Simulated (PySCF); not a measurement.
# Identify the compound

An unknown has the formula C7H5Cl. Its calculated NMR data are:

1H NMR (400 MHz, computed): δ 6.25 (m, 1H), 6.17 (m, 1H), 6.07 (m, 1H), 4.46 (s, 2H).

13C{1H} NMR (computed): δ 140.5 (CH2), 123.5 (CH), 85.9 (C), 85.8 (C), 85.5 (C), 81.8 (C), 39.2 (CH2).

Calculated, not measured (PySCF 2.14.0 with density-fitted response routines): GIAO PBE0/pcSseg-1 shieldings, coordinates at the GFN2-xTB level. One averaged value for each set of equivalent atoms, no solvent, non-relativistic Hamiltonian, one conformer.

Shifts are taken against calculated references (same method and geometry level): TMS for 1H and 13C.

**Question.** Which of these isomers gave the spectra?
A. Clc1ccc2c(c1)C2
B. C=CC#CC#CCCl
C. C#CC1=C[C@@H](Cl)C=C1

**Answer.** B. 

The formula gives 5 degrees of unsaturation (no ring in the answer). 7 carbon signals for 7 carbons: no two carbons are equivalent. Carbon types of the structure: 4 × C, 1 × CH, 2 × CH2, which accounts for all hydrogens. δC 140.5: terminal =CH2 carbon; as expected for a trigonal carbon in a double bond. δC 123.5: alkene CH; as expected for a trigonal carbon in a double bond. δC 85.9, 85.8, 85.5, 81.8: alkyne carbon; sp carbons lie upfield of alkene carbons because the cylindrical π system leaves one tensor component strongly shielded. δC 39.2: propargylic sp3 CH2 bonded to Cl; pulled downfield by the heteroatom. δH 6.25, 6.07: hydrogen on a terminal =CH2 carbon; olefinic region.

The others: C#CC1=C[C@@H](Cl)C=C1 would give 5 signals for carbon-bound and other non-exchanging H, not 4; Clc1ccc2c(c1)C2 has carbons computed at 145.1, 136.2, 134.7, 131.5, 120.7, 120.6, 24.9, with a different DEPT pattern.

Carbons that carry Cl, above all several Cl atoms, come out too deshielded, partly because spin–orbit coupling is missing. Shifts are as computed. Against solution values, carbons near 30 ppm lie about +3 ppm off and those near 130 ppm about +5 ppm; carbons on Cl a further +6 ppm. Of 1211 compounds with measured shifts, 218 miss one by over three times the rms of a fit or turn the order of signals round; such compounds aren't used in these exercises. Multiplicities follow the n + 1 count of equivalent neighbours, as no J values were calculated; m marks all less simple cases, F and P coupling included.

Cost: 3 timed runs behind this (PBE0/pcSseg-1 NMR shielding; inputs of 13 atoms) took 24 to 36 s of wall time each, on one thread of Arm Neoverse N1 or Arm Neoverse V1 (where recorded). Some hosts were shared, so the times are rough.
